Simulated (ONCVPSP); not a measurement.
## Cutoff test, Fm (Z = 100), ONCV

```json
{
 "Element": "Fm (Z = 100)",
 "Generator": "ONCVPSP 4.0.1",
 "Type": "optimised norm-conserving Vanderbilt (ONCV)",
 "Functional": "Wu-Cohen",
 "Relativity": "fully relativistic",
 "Frozen core": "[Xe] 4f14 5d10 6s2",
 "Valence charge": "20",
 "Reference configuration": "5f12 6p6 7s1.5 7p0.5",
 "Partial waves": "7s: rc 3.30 bohr, ncon 3, nbas 7, qcut 1.6 1/bohr, 2 projectors, debl 1.8 Ha; 6p+7p: rc 2.95 bohr, ncon 3, nbas 7, qcut 4.2 1/bohr, 2 projectors; d scattering state at 0.15 Ha: rc 2.75 bohr, ncon 3, nbas 6, qcut 4.1 1/bohr, 1 projector; 5f: rc 0.90 bohr, ncon 5, nbas 9, qcut 10.8 1/bohr, 1 projector",
 "Local potential": "polynomial inside 0.90 bohr (lpopt 5, dvloc0 0 Ha)",
 "Core correction": "polynomial model core, fcfact 0.35"
}
```

Open shells are filled in proportion to 2j + 1.

In the d channel the program set the typed energies aside and used 0.050 Ha (j = l + 1/2; the other j can differ).

Q: For each optimised wave give the share of its norm inside rc, the residual kinetic energy above qcut (Ha) and the cutoffs (Ha) for errors of 10, 1, 0.1 and 0.01 mHa per electron.

A:

| wave | norm inside rc | residual KE | 10 mHa | 1 mHa | 0.1 mHa | 0.01 mHa |
| --- | --- | --- | --- | --- | --- | --- |
| 7s | 0.417 | 3.9e-03 | 0.8 | 4.2 | 12.8 | 26.2 |
| s projector 2 | 0.147 | 2.3e-01 | 5.6 | 15.8 | 23.0 | 45.1 |
| 6p j=3/2 | 0.965 | 8.8e-07 | 4.6 | 5.9 | 6.9 | 7.9 |
| 7p j=3/2 | 0.038 | 9.7e-08 | 2.6 | 4.4 | 5.7 | 6.8 |
| 6p j=1/2 | 0.993 | 9.6e-06 | 5.4 | 6.7 | 7.8 | 9.7 |
| 7p j=1/2 | 0.100 | 4.6e-06 | 4.1 | 5.9 | 7.2 | 8.8 |
| d projector 1 j=5/2 | 0.077 | 1.4e-06 | 2.7 | 4.6 | 6.2 | 7.4 |
| d projector 1 j=3/2 | 0.429 | 1.5e-05 | 4.4 | 6.1 | 7.3 | 9.8 |
| 5f j=7/2 | 0.380 | 5.9e-02 | 125.3 | 369.5 | 420.6 | 458.3 |
| 5f j=5/2 | 0.408 | 7.0e-02 | 135.1 | 374.3 | 422.9 | 459.9 |

The occupied waves need 374 Ha and 423 Ha for 1 and 0.1 mHa. Note: ghosts flagged at negative energy: s at -531.0 eV, s at -88.7 eV, p3/2 at -202.9 eV, d5/2 at -90.3 eV, p1/2 at -257.1 eV and 1 more; GHOST(+) flagged for s at 69.0 eV. A true bound ghost makes a file unfit for plane-wave use. 1 of 4 tests not solved or not reliable.

The ONCVPSP run behind this needed 7.6 s of wall time on one thread (processor not recorded). Command: `oncvpspr.x < Fm.dat > Fm.out`.
